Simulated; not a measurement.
A set of 12 reactions (ligand exchange), with CCSD(T)/CBS values in kJ/mol:

```tsv
reaction	ΔE
`C/C=C(\O)[SiH3]` + `C[O][Al]([OH])[OH]` → `C[O][Al]([OH])[O][SiH3]` + `C/C=C/O`	-114.0
`CB([SiH3])S` + `[OH][Sn][Cl]` → `[SiH3][O][Sn][Cl]` + `CBS`	-126.4
`C[NH][Al]([CH3])[SiH3]` + `O[SiH3]` → `[CH3][Al]([SiH3])[O][SiH3]` + CH₃NH₂	-67.6
`O[SiH2]C[SiH2]S` + H₂Se → `S[SiH2][SeH]` + `C[SiH2]O`	-56.2
`CBN([SiH3])[SiH3]` + H–F → `FBN([SiH3])[SiH3]` + CH₄	-147.2
`O[SiH](F)[SiH2]I` + `[NH2][GeH3]` → `O[SiH](F)[NH][GeH3]` + `[SiH3]I`	-92.7
`C[O][Ti]([F])([Cl])[NH]C(C)(C)C` + `CC(C)(C)O` → `C[O][Ti]([F])([Cl])[O]C(C)(C)C` + `CC(C)(C)N`	-55.8
`FCOC(F)[SiH3]` + `[SH][SnH3]` → `[SiH3][S][SnH3]` + `FCOCF`	-94.5
`[OH][Ga]([OH])[OH]` + CH₃OH → `C[O][Ga]([OH])[OH]` + H₂O	2.6
`C[Si](N)(N)[SiH3]` + HCl → `N[Si](N)([SiH3])Cl` + CH₄	-123.1
`C/[C]([AlH2])=C\[SiH3]` + `CBN[SiH3]` → `CBN([SiH3])[SiH3]` + `C=[C](C)[AlH2]`	-44.3
`C[SiH]1NP1` + NH₃ → `N[SiH]1NP1` + CH₄	-61.3
```

Gas-phase electronic energies from the program, PBE0-D4/def2-TZVP geometries. CBS: MP2 limit from def2 TZ/QZ plus the TZ coupled-cluster correction, frozen cores. This one scheme is used for every species. Double bonds are as drawn, so ΔE can hold a change between cis and trans. Functionals use def2-TZVPP. B3LYP here is the variant with VWN-RPA as its local correlation; programs differ in this. def2 core potentials past Kr. For Ga, Ge, I, Se, Sn, Ti outer-core shells are correlated without core-valence functions, which leaves a few kJ/mol of doubt a bond. Scalar relativity is left out up to krypton. Each species was taken in one conformer, which may not be the lowest.

**Question.** Give the mean, mean absolute and largest difference (level minus CCSD(T)/CBS, kJ/mol) for: r2SCAN-D4, PBE0-D4, B3LYP-D4, B2PLYP, PBE, r2SCAN, PBE0, B3LYP, SCS-MP2/def2-TZVPP, CCSD(T)/def2-TZVPP, HF/def2-QZVPP, SCS-MP2/def2-QZVPP, HF/CBS(def2), CCSD/CBS(def2). (An estimate is asked.)

**Answer.** The program gave:
```
             level   mean  mean absolute  largest
         r2SCAN-D4    0.1            4.3    -11.2
           PBE0-D4    4.0            4.9     15.0
          B3LYP-D4   -1.1            3.8     -9.6
            B2PLYP   -3.0            4.8    -13.6
               PBE    7.3            9.6     25.4
            r2SCAN   -0.2            4.6    -12.9
              PBE0    3.4            5.5     14.9
             B3LYP   -2.1            6.2    -17.6
SCS-MP2/def2-TZVPP   -4.2            4.8    -12.2
CCSD(T)/def2-TZVPP   -0.1            2.3      4.8
     HF/def2-QZVPP  -15.3           16.4    -33.5
SCS-MP2/def2-QZVPP   -4.3            4.5    -12.1
      HF/CBS(def2)  -15.4           16.5    -33.7
    CCSD/CBS(def2)   -1.9            2.1     -5.0
```

The largest T1 diagnostic in the set is 0.020, for `C[O][Ti]([F])([Cl])[NH]C(C)(C)C` (customary mark 0.02).

CCSD(T)/CBS is a level of theory with its own doubt, and the functionals carry their triple-zeta basis error, so these figures describe this set and don't rank the functionals.

Wall-clock times of runs on species here (2 to 23 atoms): PBE0-D4/def2-TZVPP single point (45 runs), 0.15 to 19 s each on 2 to 6 threads, plus one NVIDIA H100 GPU for 5 of the runs; B3LYP-D4/def2-TZVPP single point (45 runs), 0.25 to 19 s each on 2 to 6 threads, plus one NVIDIA H100 GPU for 5 of the runs; CCSD(T)/def2-QZVPP single point (10 runs), 0.75 to 87 s each on 2 to 4 threads, plus one NVIDIA H100 GPU for 2 of the runs; MP2/def2-QZVPP single point (35 runs), 3.4 to 53 s each on 2 to 6 threads, plus one NVIDIA H100 GPU for 7 of the runs; CCSD(T)/def2-TZVPP single point (45 runs), 0.25 s to 23 min each on 2 to 6 threads, plus one NVIDIA H100 GPU for 8 of the runs; PBE0-D4/def2-TZVP vibrational analysis (35 runs), 0.8 s to 6.1 min each on 2 to 4 threads, plus one NVIDIA H100 GPU for 3 of the runs. They ran on various AMD EPYC, Arm Neoverse and Intel Xeon processors (where recorded). Some hosts and some GPUs were shared with other jobs. The program was a development build.
